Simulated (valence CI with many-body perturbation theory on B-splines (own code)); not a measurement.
Valence orbitals of Db⁹⁸⁺

Level of theory: relativistic CI+MBPT: five valence electrons over a frozen Dirac-Fock core [He], radial functions for each j: 11 s, 11 p, 10 d, 8 f, 5 g, 2 h, with the one-electron correlation potential Σ1, the two-electron term Σ2, the three-electron term Σ3, Breit, model QED; selected CI, second order for the rest, scaled by the run's own slope (own B-spline code, finite nucleus).

No measured spectrum was set against this ion. As an estimate, large intervals hold to a few tenths of a per cent, small ones and those within an open d or f shell to about a per cent. Among the levels kept, up to 6500 cm⁻¹ of a level comes from second order outside the variational space, and about a tenth of that is noise between levels of different J, which matters for small intervals.

These are the spectroscopic orbitals of the CI (the correlating ones are not listed), shaped by the core and the other valence electrons. h is the expectation value of the core's Dirac-Fock operator, without the valence repulsion; Σ1 is computed up to l = 3 at one energy for each symmetry, that of its lowest orbital but kept below the first core excitation, so for empty shells it is not the orbital's own correlation shift; Breit and QED include the response of the core.

```csv
Orbital,h (hartree),Σ1 (cm⁻¹),Breit (cm⁻¹),QED (cm⁻¹),⟨r⟩ (bohr)
2s1/2,-1695.6,-2333,454093,652147,0.04447
3s1/2,-713.89,-636,120072,182131,0.1087
4s1/2,-386.24,-252,45646,72604,0.2036
5s1/2,-240.69,-124,22270,35757,0.3287
6s1/2,-163.99,-69.8,12468,20117,0.4841
7s1/2,-118.78,-43.1,7666,12405,0.6698
2p1/2,-1683.4,-8609,944158,131457,0.03502
3p1/2,-710.68,-2099,233455,27689,0.09984
4p1/2,-384.98,-812,85343,10515,0.1951
5p1/2,-240.07,-395,41283,5091,0.3207
6p1/2,-163.64,-221,23016,2842,0.4766
7p1/2,-118.57,-136,14121,1745,0.6627
2p3/2,-1378.8,-2419,186643,119838,0.04648
3p3/2,-619.86,-623,56212,31956,0.1167
4p3/2,-347.38,-249,34967,12919,0.2178
5p3/2,-221.16,-124,17671,6461,0.3493
6p3/2,-152.86,-70.4,10125,3682,0.5111
7p3/2,-111.85,-43.8,6331,2295,0.7029
3d3/2,-618.8,-251,6653,2021,0.09764
4d3/2,-346.93,-115,3736,1572,0.1991
5d3/2,-220.93,-60.4,1680,946,0.3310
6d3/2,-152.72,-35.4,1018,587,0.4932
7d3/2,-111.77,-22.4,657,383,0.6855
3d5/2,-598.34,-170,1882,9340,0.1026
4d5/2,-338.19,-76.5,1075,4534,0.2053
5d5/2,-216.45,-40.1,519,2442,0.3385
6d5/2,-150.13,-23.5,316,1447,0.5021
7d5/2,-110.14,-14.9,205,923,0.6957
4f5/2,-338.06,-16.3,35.1,-922,0.1758
5f5/2,-216.39,-9.5,29.4,-425,0.3091
6f5/2,-150.1,-5.9,15.6,-230,0.4729
7f5/2,-110.12,-3.8,11.0,-139,0.6669
4f7/2,-334.01,-14.0,10.8,952,0.1790
5f7/2,-214.3,-8.1,9.1,534,0.3129
6f7/2,-148.89,-4.9,4.6,324,0.4773
7f7/2,-109.36,-3.2,3.3,209,0.6718
5g7/2,-214.28,,0.1,-318,0.2727
6g7/2,-148.88,,0.1,-184,0.4371
7g7/2,-109.35,,0.1,-116,0.6318
5g9/2,-213.06,,0.0,254,0.2751
6g9/2,-148.17,,0.0,149,0.4398
7g9/2,-108.91,,0.0,95.0,0.6348
6h9/2,-148.17,,,,0.3893
6h11/2,-147.7,,,,0.3913
```

Among the shells of the start configuration 2s2 2p3, Σ1 is largest in size for 2p1/2, where it is 0.0023 % of h.

Lowest root of each symmetry, sizes in configuration state functions:

| J | Parity | Roots | Reference | Variational | Second order | Change by selected CI (cm⁻¹) | Change by second order (cm⁻¹) |
| --- | --- | --- | --- | --- | --- | --- | --- |
| 1/2 | even | 21 | 102 | 32000 | 331771 | -72821 | -1030 |
| 3/2 | even | 26 | 157 | 31994 | 684293 | -71114 | -2660 |
| 5/2 | even | 21 | 157 | 31996 | 965761 | -62169 | -2623 |
| 7/2 | even | 9 | 110 | 31996 | 799357 | -48039 | -3066 |
| 9/2 | even | 5 | 67 | 31990 | 495084 | -46533 | -1214 |
| 11/2 | even | 1 | 27 | 28366 | 122688 | -43517 | -22 |
| 1/2 | odd | 20 | 101 | 32000 | 341575 | -60357 | -1041 |
| 3/2 | odd | 28 | 159 | 31996 | 701301 | -75634 | -1621 |
| 5/2 | odd | 20 | 151 | 31997 | 961202 | -54424 | -3025 |
| 7/2 | odd | 10 | 113 | 31990 | 908689 | -66392 | -1967 |
| 9/2 | odd | 3 | 65 | 31989 | 498517 | -45072 | -577 |
| 11/2 | odd | 2 | 33 | 31988 | 290431 | -67596 | -29 |

Time and hardware: a run of the calculation behind this took 1.9 min (wall time) on one thread of Arm Neoverse V1. The host was shared with other jobs, which can slow a run.
